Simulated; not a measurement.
Reactions of CH$_{8}$BFSi$_{2}$ (`F[SiH2]BC[SiH3]`).

Program: an electronic-structure code. Geometries: PBE0-D4/def2-TZVP. ΔE: electronic, gas phase. CBS: MP2 limit from def2 TZ/QZ plus the TZ coupled-cluster correction, frozen cores. This one scheme is used for every species. For As, Ge outer-core shells are correlated without core-valence functions, which leaves a few kJ/mol of doubt a bond. Scalar relativity is left out up to krypton. Each species was taken in one conformer, which may not be the lowest.

```tsv
reaction	CCSD(T)/CBS(def2) (kJ/mol)
`F[SiH2]BC[SiH3]` + `O[SiH2]F` → `O[SiH](F)[SiH2]F` + `BC[SiH3]`	5
`F[SiH2]BC[SiH3]` + `SSS` → `F[SiH2]SS` + `[SiH3]CBS`	?
`F[SiH2]BC[SiH3]` + `[AsH3]` → `[SiH3]C[AsH2]` + `B[SiH2]F`	53
`F[SiH2]BC[SiH3]` + `OC(O)F` → `OC(F)O[SiH2]F` + `BC[SiH3]`	-131
`F[SiH2]BC[SiH3]` + `B[CH2][GeH2][NH2]` → `BCB[SiH2]F` + `[NH2][GeH2][CH2][SiH3]`	15
`F[SiH2]BC[SiH3]` + `OBS` → `F[SiH2]OBS` + `BC[SiH3]`	-129
`F[SiH2]BC[SiH3]` + `O[SiH](F)F` → `F[SiH2]O[SiH](F)F` + `BC[SiH3]`	?
`F[SiH2]BC[SiH3]` + `COBF` → `COB(F)[SiH2]F` + `BC[SiH3]`	12
`F[SiH2]BC[SiH3]` + H–F → `F[SiH2]F` + `BC[SiH3]`	?
```

(1) Fill in the missing values. (An estimate is asked.)

Largest T1 diagnostic: 0.014, for `SSS`.

Answers

(1) The calculation gave: `F[SiH2]BC[SiH3]` + `SSS` → `F[SiH2]SS` + `[SiH3]CBS`: -202.8 kJ/mol; `F[SiH2]BC[SiH3]` + `O[SiH](F)F` → `F[SiH2]O[SiH](F)F` + `BC[SiH3]`: -147.8 kJ/mol; `F[SiH2]BC[SiH3]` + H–F → `F[SiH2]F` + `BC[SiH3]`: -169.8 kJ/mol.

Wall times of runs on species here (2 to 13 atoms): PBE0-D4/def2-TZVP relaxation (23 runs), 0.76 s to 2.5 min each; PBE0-D4/def2-TZVP vibrational analysis (17 runs), 1.2 s to 3.5 min each. They ran on 2 to 4 threads of various Arm Neoverse and Intel Xeon processors (where recorded). Some hosts were shared, and the program was a development build.
